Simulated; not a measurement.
**Loss of H2: C6H9N → C6H7N + H2**

Species: C6H9N (cyclopentanecarbonitrile) `N#CC1CCCC1`, singlet; C6H7N (2-cyclopentene-1-carbonitrile) `N#CC1C=CCC1`, singlet; H2 (hydrogen), singlet. 

Shapes, held fixed at every level: PBE0-D4/def2-TZVP. Flexible molecules stand in one conformer, not always the lowest. Programs: an electronic-structure code. The zero-point and thermal change to 298 K, harmonic and unscaled (PBE0-D4/def2-TZVP), is -29.1 kJ/mol.

(1) Estimate ΔH(298 K) of this reaction.

Results:

(1) The highest level, CCSD(T)/CBS estimate, gives ΔH(298 K) = +118.5 kJ/mol; the levels span +113.2 to +148.3. The column of differences is taken from that level and isn't an error. No measured value is set beside it here. The CBS estimate extrapolates MP2 from def2-TZVPP and def2-QZVPP and adds CCSD(T) − MP2 in the triple-zeta set, cores frozen; for H2 it overshoots the exact energy by about 1 mEh.

| level | kind | ΔH(298 K) (kJ/mol) | less CCSD(T)/CBS estimate |
| --- | --- | --- | --- |
| HF/def2-TZVPP | Hartree–Fock | +113.2 | -5.3 |
| SPW92/def2-TZVPP | LDA | +148.3 | +29.8 |
| r2SCAN-D4/def2-TZVPP | meta-GGA | +122.4 | +3.9 |
| MP2/def2-SVP | perturbation theory | +130.5 | +12.0 |
| CCSD(T)/def2-SVP | coupled cluster or CI | +125.3 | +6.8 |
| CCSD/def2-SVP | coupled cluster or CI | +129.7 | +11.2 |
| CCSD/def2-TZVPP | coupled cluster or CI | +123.5 | +5.0 |
| CCSD(T)/CBS estimate | coupled cluster or CI | +118.5 | 0.0 |

Cost: 15 of the runs behind this (inputs of 2 to 16 atoms) needed 0.05 s to 4.1 min of wall time each (median 6 s), on 2 threads of AMD EPYC 7R13 (where recorded), plus one NVIDIA H100 GPU for 10 of the runs. Some hosts and some GPUs were shared, and the program was a development build.
